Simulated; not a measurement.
The numbers below are computed, except where a source is named.
Ionisation ladder of dubnium, from Db VIII to Db XIII. Each ion is in the ground configuration listed by NIST, and IE = E(next ion) - E(this ion). Level of theory: scalar-relativistic Kohn-Sham, PBEsol, spin-polarised, spherical densities, point nucleus; open shells are filled with parallel spins first (spin-orbit coupling, left out, can overturn this in heavy ions) (a radial shooting solver on a logarithmic mesh with Libxc functionals).

species,configuration,E (hartree),"IE, Delta-SCF (eV)",-e(HOMO) (eV),HOMO,<r> HOMO (bohr),"IE, NIST (eV)",kind,error (eV)
Db VIII,[Rn] 5f12,-39498.8911,129.22,118.21,5f down,0.849,126,theory,+3.2
Db IX,[Rn] 5f11,-39494.1423,151.73,140.31,5f down,0.833,145,theory,+6.6
Db X,[Rn] 5f10,-39488.5662,175.04,161.33,6p down,1.25,172,theory,+3.0
Db XI,[Rn] 5f9,-39482.1335,199.10,180.94,6p down,1.22,196,theory,+3.1
Db XII,[Rn] 5f8,-39474.8167,223.86,201.08,6p down,1.20,221,theory,+3.0
Db XIII,[Rn] 5f7,-39466.5901,255.64,221.75,6p down,1.18,254,theory,+1.6

Reference values: NIST Atomic Spectra Database (exp. = measured, semi-emp. = semi-empirical, theory = theoretical value adopted there). The ionisation energy per charge of the ion left behind rises most, in proportion, at Db XIII ([Rn] 5f7), from 18.655 to 19.665 eV. Open shells are spherical and high-spin; term and fine-structure splittings are not resolved. Spin-orbit splitting is averaged out at the scalar-relativistic level.

Cost: 7 timed runs behind this took 0.45 to 5.6 s of wall time each (median 0.49 s), on one thread (processor not recorded).
